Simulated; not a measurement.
Ideal-gas functions of `O[P](O)[GeH3]` at 400 K and 1 bar, from a frequency run at PBE0-D4/def2-TZVP.

Molar mass 140.62 g/mol, point group C1 (symmetry number 1), electronic degeneracy 1, moments of inertia 79.506, 247.389, 289.792 u Å². Harmonic wavenumbers (cm⁻¹, unscaled): 101, 159, 183, 314, 346, 365, 465, 486, 517, 772, 815, 832, 870, 876, 1024, 1054, 2111, 2151, 2161, 3803, 3854.

Use S(trans) = R[1.5 ln M + 2.5 ln T − 1.1517]; rotational temperatures θ = 24.2544 K / I; S(rot) = R[ln(√π/σ · √(T³/θAθBθC)) + 1.5]; for each mode x = 1.438777 ν̃/T, S = R[x/(eˣ − 1) − ln(1 − e⁻ˣ)] and H = RT x/(eˣ − 1); 1 cm⁻¹ = 0.0119627 kJ/mol; R = 8.31446 J/(mol·K).

By hand: the entropy, in J/(mol·K).

Translation 176.6. Rotation: θ = 0.3051, 0.098, 0.0837 K, giving 116.9. Vibration, mode by mode: 16.78, 13.07, 11.94, 7.73, 7.01, 6.62, 4.94, 4.65, 4.26, 2.07, 1.83, 1.74, 1.56, 1.54, 1.00, 0.92, 0.04, 0.03, 0.03, 0.00, 0.00, in all 87.8. Electronic 0.0. Sum 381.3 J/(mol·K).

By hand: H − E and G − E in kJ/mol, counted from the electronic energy.

Zero-point energy ½ × 23259 × 0.0119627 = 139.1; thermal vibration 19.6; translation, rotation and pV give 4 RT = 13.3. H − E = 172.0 kJ/mol, and G − E = 172.0 − 400 × 381.3/1000 = 19.5 kJ/mol.

Vibration gives 23 % of the entropy, 16.8 J/(mol·K) of it from the mode under 150 cm⁻¹: soft modes count most, and the harmonic formula is weakest for them. The sum counts one conformer and one mirror image; others add a mixing term.

Wall-clock times of runs on this molecule (9 atoms): PBE0-D4/def2-TZVP relaxation, 26 s; PBE0-D4/def2-TZVP vibrational analysis, 75 s. They ran on 4 threads (processor not recorded). The program was a development build.
